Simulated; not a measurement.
Reactions of `NC[SiH2]P`.

Computed with an electronic-structure code on PBE0-D4/def2-TZVP structures; ΔE is electronic, products minus reactants. CCSD(T)/CBS adds triple-zeta CCSD(T) − MP2 to the extrapolated MP2 energy (def2 sets, frozen cores). This one scheme is used for every species. For Ge outer-core shells are correlated without core-valence functions, which leaves a few kJ/mol of doubt a bond. Scalar relativity is left out up to krypton. Each species was taken in one conformer, which may not be the lowest.

Task: Order these by ΔE at CCSD(T)/CBS, lowest first. (Estimate.)
A. `NC[SiH2]P` + `O[SiH2]O[SiH2]Cl` → `O[SiH2][SiH2]P` + `NCO[SiH2]Cl`
B. `NC[SiH2]P` + `C=[CH][AlH][F]` → `C=C[SiH2]CN` + `[F][AlH][PH2]`
C. `NC[SiH2]P` + `C[S][AlH2]` → `NC[SiH2][AlH2]` + `CSP`
D. `NC[SiH2]P` + NH₃ → `NCN` + `[SiH3]P`
E. `NC[SiH2]P` + `N[CH2][GeH3]` → `N[SiH2]P` + `NC[CH2][GeH3]`
F. `NC[SiH2]P` + `[SiH3][AlH][S][SiH3]` → `NC[SiH2]S[SiH3]` + `[SiH3][AlH][PH2]`
G. `NC[SiH2]P` + `[SiH3]S` → `[SiH3]P` + `NC[SiH2]S`
H. `NC[SiH2]P` + `[CH3][GeH2][SH]` → `[CH3][GeH2][SiH2]P` + `NCS`

Result: E (-26.2 kcal/mol), B (-3.1 kcal/mol), G (-1.1 kcal/mol), F (+7.6 kcal/mol), D (+11.0 kcal/mol), H (+15.7 kcal/mol), C (+31.4 kcal/mol), A (+41.9 kcal/mol).

Largest T1 diagnostic: 0.014, for `[SiH3][AlH][PH2]`.

Wall times of runs on species here: PBE0-D4/def2-TZVP vibrational analysis (17 runs), 7.5 s to 6.5 min each. They ran on 2 to 4 threads of various AMD EPYC, Arm Neoverse and Intel Xeon processors (where recorded). Some shared hosts; development build.
